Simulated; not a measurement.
Geometry (Å), basis def2-TZVP:
```xyz
2

C      0.05934    -0.04318    -0.88378
Br    -0.06921     0.05531     0.86994
```

Output of a run of the program:

```
WARN dft: RAYON_NUM_THREADS=1 ignored (pool sized by the plan → 1); use --threads N
Functional definition: B3LYP
integrals: 0.02 GiB planned
593 factors; their error is unknown
mean field: 0.27 GiB planned
mean field evaluation 1: about -71075.7111 eV, gradient 2.6e1 eV
mean field evaluation 2: about -71068.0596 eV, gradient 4.3e1 eV
mean field evaluation 4: about -71079.3310 eV, gradient 1.2e0 eV
mean field evaluation 8: about -71079.6844 eV, gradient 8.7e-2 eV
mean field evaluation 16: about -71079.6844 eV, gradient 5.3e-5 eV
mean field -71079.68444553 eV, -2612.1302238328 hartree, gradient 5.3e-5 eV, S^2 0.754815; 0 other end points of the search recorded, 0 dependent functions left out
the calculation of the forces begins
reference -71079.68462786 eV, -2612.1302305332 hartree; 21, 20 occupied and 58, 59 virtual orbitals, 593 factors
relax step   1: F+E_penalty+E_count = -71079.73668040 eV  Δ(F+E_penalty+E_count) = +0.000e0 eV  max|allowed force component| = 1.609e0 eV/Å  Δτ_max = 0.0000 Å  (31 SCF iters, accepted)
these checks for a lower state are left out or cut short: starts, cluster_reference, orbital_swaps, neighbouring_geometries, increment
integrals: 0.02 GiB planned
593 factors; their error is unknown
mean field: 0.27 GiB planned
mean field -71079.72307575 eV, -2612.1316434669 hartree, gradient 2.2e-5 eV, S^2 0.754892; 0 other end points of the search recorded, 0 dependent functions left out
the calculation of the forces begins
reference -71079.72325824 eV, -2612.1316501733 hartree; 21, 20 occupied and 58, 59 virtual orbitals, 593 factors
relax step   2: F+E_penalty+E_count = -71079.77527388 eV  Δ(F+E_penalty+E_count) = -3.859e-2 eV  max|allowed force component| = 7.958e-1 eV/Å  Δτ_max = 0.0161 Å  (36 SCF iters, accepted)
these checks for a lower state are left out or cut short: starts, cluster_reference, orbital_swaps, neighbouring_geometries, increment
integrals: 0.02 GiB planned
593 factors; their error is unknown
mean field: 0.27 GiB planned
mean field evaluation 32: about -71079.7375 eV, gradient 2.4e-5 eV
mean field -71079.73747991 eV, -2612.1321728102 hartree, gradient 2.4e-5 eV, S^2 0.754979; 0 other end points of the search recorded, 0 dependent functions left out
the calculation of the forces begins
reference -71079.73766255 eV, -2612.1321795220 hartree; 21, 20 occupied and 58, 59 virtual orbitals, 593 factors
relax step   3: F+E_penalty+E_count = -71079.78963602 eV  Δ(F+E_penalty+E_count) = -1.436e-2 eV  max|allowed force component| = 7.658e-2 eV/Å  Δτ_max = 0.0168 Å  (36 SCF iters, accepted)
these checks for a lower state are left out or cut short: starts, cluster_reference, orbital_swaps, neighbouring_geometries, increment
integrals: 0.02 GiB planned
593 factors; their error is unknown
mean field: 0.27 GiB planned
mean field -71079.73763549 eV, -2612.1321785275 hartree, gradient 1.6e-5 eV, S^2 0.754990; 0 other end points of the search recorded, 0 dependent functions left out
the calculation of the forces begins
reference -71079.73781814 eV, -2612.1321852398 hartree; 21, 20 occupied and 58, 59 virtual orbitals, 593 factors
relax step   4: F+E_penalty+E_count = -71079.78978635 eV  Δ(F+E_penalty+E_count) = -1.503e-4 eV  max|allowed force component| = 1.100e-3 eV/Å  Δτ_max = 0.0020 Å  (36 SCF iters, accepted)
integrals: 0.02 GiB planned
593 factors; their error is unknown
mean field: 0.27 GiB planned
mean field evaluation 64: about -71079.7376 eV, gradient 1.6e-5 eV
mean field -71079.73763549 eV, -2612.1321785275 hartree, gradient 1.6e-5 eV, S^2 0.754990; 1 other end points of the search recorded, 0 dependent functions left out
the calculation of the forces begins
reference -71079.73781814 eV, -2612.1321852398 hartree; 21, 20 occupied and 58, 59 virtual orbitals, 593 factors
Total energy: -71079.78996900 eV, -2612.1341017486 hartree
Atom 0 at     0.061890    -0.045129    -0.918521 Å, force    -0.000081     0.000062     0.001099 eV/Å
Atom 1 at    -0.071755     0.057261     0.904686 Å, force     0.000081    -0.000062    -0.001099 eV/Å
Dipole moment:    -0.022569     0.017291     0.307891 e Å
```

Task: Write an input that produces this run.

Result: Several could match; the one computed here: 
Input:
```yaml
crystal:
  periodic: [false, false, false]
  atoms:
    - {symbol: C, position_ang: [0.05934357, -0.04317777, -0.88377978]}
    - {symbol: Br, position_ang: [-0.06920847, 0.05531000, 0.86994417]}
basis:
  gaussian:
    orbitals: def2-TZVP
hamiltonian:
  xc: b3lyp
  dispersion: d3bj
magnetization: {spin_polarized: true, initial_magnetization: 1}
relax: {f_tol: 0.002, max_steps: 150}
```
